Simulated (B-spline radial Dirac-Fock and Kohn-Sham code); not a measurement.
Cross section and asymmetry of the 6p3/2 subshell of Fm⁷⁺

System: the Fm⁷⁺ ion, configuration [Rn] 5f7. The computed 6p3/2 threshold is 117.4 eV; without correlation, outer thresholds are uncertain by 1 to 2 eV. With an open shell the threshold is an average over the terms of the final ion.

The computed values come from a radial atomic solver: the independent-particle Dirac-Slater model, thresholds from Dirac-Fock. Interchannel coupling and autoionising resonances are not included, so magnitudes near threshold are approximate.

| kinetic energy (eV) | σ (Mb) | β |
| --- | --- | --- |
| 1.5 | 0.343 | 0.20 |
| 1.9 | 0.341 | 0.19 |
| 2.3 | 0.338 | 0.18 |
| 2.9 | 0.334 | 0.16 |
| 3.7 | 0.330 | 0.15 |
| 4.6 | 0.325 | 0.13 |
| 5.7 | 0.318 | 0.10 |
| 7.2 | 0.310 | 0.07 |
| 9.0 | 0.301 | 0.04 |
| 11.2 | 0.291 | 0.00 |
| 14.0 | 0.279 | -0.03 |
| 17.5 | 0.267 | -0.07 |
| 21.9 | 0.254 | -0.12 |
| 27.4 | 0.238 | -0.19 |
| 34.2 | 0.218 | -0.28 |
| 42.8 | 0.199 | -0.33 |
| 53.5 | 0.179 | -0.39 |
| 66.9 | 0.159 | -0.42 |
| 83.7 | 0.140 | -0.42 |
| 104.7 | 0.121 | -0.39 |
| 130.9 | 0.103 | -0.32 |
| 163.6 | 0.0870 | -0.23 |
| 204.6 | 0.0728 | -0.11 |
| 255.8 | 0.0606 | 0.02 |
| 319.9 | 0.0501 | 0.18 |
| 400.0 | 0.0409 | 0.36 |

The cross section shows no minimum in this range. It is largest at the lowest energy, 0.343 Mb. β ranges from -0.42 (at 83.7 eV) to 0.36.

Run: 8.9 s of CPU time on 1 thread of Neoverse-N1 (shared host), peak memory 0.40 GiB.
